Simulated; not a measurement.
C$_{7}$H$_{9}$N (`Cc1cccc(C)n1`) at its PBE0-D4/def2-TZVP geometry, where that method's forces vanish. Charge 0, multiplicity 1.

```xyz
17

C     0.5988    0.0725   -2.5441
C     0.4799   -0.0943   -1.0609
C     1.4681   -0.7487   -0.3317
C     1.3105   -0.8786    1.0360
C     0.1786   -0.3551    1.6334
C    -0.7646    0.2857    0.8358
C    -2.0073    0.8719    1.4307
N    -0.6094    0.4090   -0.4818
H     1.5109    0.6149   -2.8070
H    -0.2607    0.6238   -2.9218
H     0.6431   -0.8982   -3.0456
H     2.3426   -1.1466   -0.8337
H     2.0635   -1.3835    1.6312
H     0.0219   -0.4384    2.7028
H    -2.6165    1.3160    0.6451
H    -2.5955    0.1069    1.9447
H    -1.7641    1.6427    2.1670
```

**Question.** What forces (eV/Å) does ωB97M-V/def2-TZVPP give on these atoms in the Gaussian-basis code of the program? (Best estimate.)

**Answer.** The calculation gave: 
```
C1   0.037  0.021 -0.267
C2   0.080 -0.067  0.139
C3   0.065 -0.025 -0.060
C4   0.072 -0.049  0.057
C5  -0.032  0.003  0.086
C6   0.147 -0.084  0.040
C7  -0.218  0.100  0.124
N8  -0.088  0.059 -0.070
H9  -0.074 -0.038  0.026
H10  0.065 -0.041  0.027
H11 -0.010  0.075  0.045
H12 -0.067  0.032  0.027
H13 -0.057  0.038 -0.045
H14  0.002  0.011 -0.078
H15  0.044 -0.033  0.059
H16  0.048  0.056 -0.047
H17 -0.014 -0.059 -0.064
```

Wall-clock times of runs on this molecule (17 atoms): PBE0-D4/def2-TZVPP single point, 6 s; B97M-V/def2-TZVPP single point, 6.5 s; wB97M-V/def2-TZVPP single point, 12 s; PBE0-D4/def2-TZVP relaxation, 19 s. They ran on one NVIDIA H100 GPU, with 2 threads of AMD EPYC 7R13. The hosts and some GPUs were shared, and the program was a development build.
